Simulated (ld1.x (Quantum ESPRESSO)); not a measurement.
## V: PAW pseudisation with PBEsol, scalar-relativistic reference atom.

ld1.x (Quantum ESPRESSO) 7.5 input, shortened:

```
&input
   title='V', zed=23., rel=1, dft='PBESOL', iswitch=3,
   config='[Ar] 3d3 4s1 4p0'
 /
 &inputp
   pseudotype=3, lpaw=.true., tm=.true., lloc=-1, rcloc=1.90,
   nlcc=.false.,
   which_augfun='PSQ', rmatch_augfun=1.40
 /
6
3S  1  0   2.00   0.00  1.30  1.85  0.0
4S  2  0   1.00   0.00  1.30  1.85  0.0
3P  2  1   6.00   0.00  1.40  1.60  0.0
4P  3  1   0.00   0.00  1.40  1.60  0.0
3D  3  2   3.00   0.00  1.75  2.45  0.0
3D  3  2   0.00  -0.50  1.75  2.45  0.0
 &test
   configts(1)='3s2 3p6 3d3 4s1 4p0'
 /
```

All-electron outer shells of the reference configuration (PBEsol, scalar-relativistic, ld1.x):

| shell | level (eV) | outermost node (bohr) | outermost maximum (bohr) |
| --- | --- | --- | --- |
| 2p | -510.33 | – | 0.21 |
| 3s | -77.64 | 0.38 | 0.82 |
| 3p | -51.56 | 0.35 | 0.84 |
| 3d | -12.65 | – | 0.90 |
| 4s | -10.90 | 1.17 | 2.59 |
| 4p | -6.81 | 1.29 | 3.16 |

Results:

| Property | Result |
| --- | --- |
| Configuration tests | test run stopped at test 4 of 7 (negative rho), 1 before it not solved; not counted: 3s2 3p6 3d2 4s0 4p0 (solver errors, printed error -895 eV) |
| Lowest eigenvalue of the overlap operator | -0.58 (s channel); it is negative, so in a basis up to 400 Ry S is not positive definite and the file is unfit for use |
| Density cutoff estimated by the generator | 244 Ry |

The ghost test of this file was not conclusive. Its overlap operator is not positive definite in a basis up to 400 Ry (lowest eigenvalue s -0.58), so the file is unfit for use: the generalised eigenproblem breaks down once the basis is large enough, and its test numbers describe a broken file.

Generation and tests took about 1.4 s on one core of a shared server CPU.
